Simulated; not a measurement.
**Four-centre ligand exchange**

Start structure (BPH₅Br, singlet), relaxed at PBE0-D4/def2-TZVP:

B1  (-0.587, -0.160, -0.889)
Br2  (0.629, -1.622, -1.586)
H3  (-1.675, -0.569, -0.586)
H4  (-0.561, 0.827, -1.573)
H5  (1.644, 0.715, 0.618)
P6  (0.315, 0.286, 0.760)
H7  (-0.221, 1.297, 1.587)
H8  (0.456, -0.774, 1.670)
(Å)

The step: BH₂Br ([BH2][Br]) + PH₃ → BPH₄ ([BH2][PH2]) + HBr; bonds formed: Br2–H5; bonds broken: B1–Br2, H5–P6. Program: an electronic-structure code. Basis: def2-TZVPP and def2-QZVPP. Cores are frozen in the correlated methods. Filled d shells of the heavier atoms are correlated. The def2 sets are not built for correlating such inner shells, so the correlated values are less sure here. Extrapolation: Hartree–Fock as exp(−7.88 √X), correlation as X^−2.97. Energies below are by CCSD(T) at an estimated basis limit (MP2 extrapolated from triple and quadruple zeta, plus CCSD(T) − MP2 in triple zeta).

(1) What are the electronic barrier and the energy of the step, from the start structure to the end structure? (Judge from chemistry; the value comes from the calculation.)

The T1 diagnostic stays at or below 0.013.

Answers

(1) The calculation gives: Barrier 40.45 kcal/mol; step energy 31.62 kcal/mol (uphill); reverse barrier, their difference, 8.83 kcal/mol. Barrier and step energy count from the start structure, the reverse barrier from the end structure.

The saddle point: One imaginary mode of 417i cm⁻¹.
| pair | start (Å) | saddle (Å) | end (Å) |
| --- | --- | --- | --- |
| Br2–H5 | 3.37 | 1.61 | 1.43 |
| B1–Br2 | 2.03 | 2.40 | 3.51 |
| H5–P6 | 1.40 | 1.95 | 2.70 |

Zero-point energy (harmonic, PBE0-D4): ZPE is 31.53 kcal/mol at the start and 28.45 kcal/mol at the saddle, so the barrier goes from 40.45 to 37.37 kcal/mol.

First-order rate constant out of the start structure at 698 K by transition-state theory, with harmonic vibrational free energies alone and no tunnelling: ΔA‡ = 38.25 kcal/mol, so k = (kB T/h) exp(−ΔA‡/kB T) ≈ 10^1 s⁻¹ (an order of magnitude at best: rotation, the number of equivalent paths and anharmonicity are left out).

Labels in which every atom is bracketed show which atoms are joined, not bond orders.

For scale, one of the runs: CCSD(T)/def2-TZVPP, 191 basis functions (an equivalent command: `dft run in.yaml --threads 4`). Time: 46 s of wall clock on 4 CPU threads; the host was shared. Peak host memory: 2 GiB.
